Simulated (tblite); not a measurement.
C₅H₈GeOS.
SMILES with atom numbers: `[O:1]=[CH:2][C@H:3]([SH:4])[C:5]#[C:6][CH2:7][GeH3:8]` (hydrogens: H9 on C2; H10 on C3; H11 on S4; H12, H13 on C7; H14, H15, H16 on Ge8)

Computed with GFN2-xTB (tblite), gas phase: L-BFGS steps from a force-field or distance-geometry start until the largest atomic force falls under 0.01 eV/Å.

Step 4: E = -650.4751 eV
```
atom  x, y, z in Å  |  force x, y, z in eV/Å
O1     -2.8947   -2.2517   -0.2646   -0.125  -0.226   0.080
C2     -2.6843   -1.1519    0.1456   -0.053   0.055  -0.084
C3     -1.8632   -0.1260   -0.6039   -0.652   0.195  -0.584
S4     -1.2479   -0.9264   -2.1948    0.454   0.362   0.197
C5     -0.7400    0.3500    0.1563    0.105   0.078   0.192
C6      0.2006    0.7254    0.8054   -0.146   0.008  -0.041
C7      1.3552    1.1964    1.5202    0.125   0.002   0.198
Ge8     3.0055    0.1981    0.9785   -0.444   0.143  -0.026
H9     -3.1270   -0.7924    1.0955    0.168   0.106   0.009
H10    -2.5452    0.7280   -0.8741    0.523  -0.552   0.092
H11    -2.3925   -1.2417   -2.7872   -0.273   0.056   0.253
H12     1.2258    1.0795    2.6065   -0.133  -0.051  -0.240
H13     1.4991    2.2658    1.3370   -0.061  -0.058  -0.080
H14     3.4801   -0.5444    2.1730    0.154  -0.169   0.028
H15     2.7052   -0.7121   -0.1648    0.106   0.015   0.092
H16     4.0156    1.2123    0.5951    0.253   0.035  -0.084
```

Step 5: E = -650.5084 eV
```
atom  x, y, z in Å  |  force x, y, z in eV/Å
O1     -2.9045   -2.2594   -0.2556   -0.049  -0.189   0.037
C2     -2.6826   -1.1578    0.1441   -0.120   0.095  -0.144
C3     -1.8685   -0.1307   -0.6131   -0.280   0.177  -0.334
S4     -1.2345   -0.9160   -2.1980    0.207   0.308   0.151
C5     -0.7463    0.3542    0.1580   -0.118  -0.076   0.028
C6      0.1920    0.7273    0.8087    0.053   0.042   0.000
C7      1.3570    1.1923    1.5160   -0.073   0.109   0.200
Ge8     3.0012    0.2026    0.9802   -0.314   0.117  -0.014
H9     -3.1205   -0.7900    1.0912    0.163   0.124   0.063
H10    -2.5341    0.7276   -0.8759    0.338  -0.467   0.024
H11    -2.3952   -1.2357   -2.7710   -0.106   0.058   0.258
H12     1.2186    1.0787    2.5995   -0.097  -0.064  -0.159
H13     1.4970    2.2637    1.3365   -0.052  -0.071  -0.092
H14     3.4831   -0.5471    2.1654    0.145  -0.165   0.062
H15     2.7101   -0.7075   -0.1560    0.069  -0.052  -0.006
H16     4.0196    1.2067    0.5934    0.233   0.054  -0.076
```

Step 6: E = -650.5399 eV
```
atom  x, y, z in Å  |  force x, y, z in eV/Å
O1     -2.9193   -2.2731   -0.2413    0.066   0.000  -0.007
C2     -2.6832   -1.1656    0.1378   -0.186   0.076  -0.153
C3     -1.8750   -0.1358   -0.6287    0.210  -0.073   0.080
S4     -1.2142   -0.8953   -2.2013   -0.111   0.190   0.026
C5     -0.7591    0.3581    0.1605   -0.097  -0.154   0.025
C6      0.1793    0.7302    0.8125    0.084   0.001  -0.093
C7      1.3554    1.1898    1.5128   -0.325   0.142   0.058
Ge8     2.9915    0.2111    0.9830   -0.025   0.056   0.029
H9     -3.1074   -0.7838    1.0864    0.163   0.117   0.058
H10    -2.5144    0.7210   -0.8795   -0.052  -0.147  -0.123
H11    -2.3982   -1.2255   -2.7410    0.125   0.052   0.235
H12     1.2063    1.0761    2.5873   -0.069  -0.073   0.086
H13     1.4930    2.2591    1.3341   -0.038   0.016  -0.101
H14     3.4901   -0.5540    2.1552    0.099  -0.112   0.056
H15     2.7182   -0.7025   -0.1441    0.011  -0.131  -0.134
H16     4.0295    1.1992    0.5897    0.146   0.039  -0.043
```

Step 7: E = -650.5499 eV
```
atom  x, y, z in Å  |  force x, y, z in eV/Å
O1     -2.9231   -2.2774   -0.2369    0.068   0.052  -0.029
C2     -2.6862   -1.1669    0.1337   -0.137   0.058  -0.093
C3     -1.8743   -0.1390   -0.6326    0.223  -0.102   0.155
S4     -1.2092   -0.8858   -2.2019   -0.121   0.137  -0.025
C5     -0.7637    0.3574    0.1624   -0.057  -0.159   0.047
C6      0.1759    0.7309    0.8118    0.050  -0.015  -0.118
C7      1.3502    1.1909    1.5125   -0.280   0.116   0.032
Ge8     2.9880    0.2147    0.9844    0.056   0.016   0.025
H9     -3.1007   -0.7801    1.0856    0.143   0.104   0.030
H10    -2.5090    0.7169   -0.8826   -0.135  -0.062  -0.145
H11    -2.3975   -1.2215   -2.7279    0.138   0.036   0.200
H12     1.2012    1.0742    2.5849   -0.073  -0.060   0.137
H13     1.4911    2.2580    1.3318   -0.047   0.058  -0.091
H14     3.4938   -0.5579    2.1527    0.072  -0.077   0.032
H15     2.7210   -0.7028   -0.1422    0.002  -0.120  -0.132
H16     4.0348    1.1973    0.5878    0.097   0.020  -0.024
```

Problem. Estimate the geometry and energy of step 8. (The exact step hangs on the optimiser's Hessian estimate; all steps are aligned on step 7, rigid shifts and turns removed.)

Solution. E = -650.5662 eV, largest force 0.229 eV/Å
```
atom  x, y, z in Å  |  force x, y, z in eV/Å
O1     -2.9283   -2.2838   -0.2300    0.020   0.117  -0.070
C2     -2.6945   -1.1675    0.1247    0.041   0.008   0.063
C3     -1.8696   -0.1468   -0.6365    0.049  -0.043   0.157
S4     -1.2019   -0.8649   -2.2038   -0.019   0.036  -0.109
C5     -0.7726    0.3521    0.1677    0.016  -0.141   0.087
C6      0.1705    0.7317    0.8073   -0.001  -0.026  -0.106
C7      1.3347    1.1954    1.5131   -0.040   0.034   0.020
Ge8     2.9829    0.2214    0.9873    0.140  -0.068  -0.010
H9     -3.0848   -0.7706    1.0846    0.073   0.064  -0.028
H10    -2.5022    0.7071   -0.8918   -0.190   0.017  -0.126
H11    -2.3934   -1.2136   -2.6992    0.071  -0.020   0.099
H12     1.1898    1.0692    2.5842   -0.088  -0.010   0.148
H13     1.4862    2.2582    1.3252   -0.079   0.107  -0.046
H14     3.5025   -0.5669    2.1489    0.013   0.001  -0.024
H15     2.7262   -0.7064   -0.1422   -0.001  -0.050  -0.068
H16     4.0469    1.1945    0.5839   -0.006  -0.024   0.015
```

The energy changes by -0.0163 eV. The first-order estimate −F·Δx gives -0.0265 eV and the mean of the old and new forces, exact on a quadratic surface, -0.0163 eV. The step makes an angle of 52° with the force vector and moves no atom by more than 0.030 Å.

The cost below is that of the whole relaxation. The run took 1.4 s wall on Arm Neoverse V1, one thread, shared host with 32 logical CPUs at a one-minute load of 16.
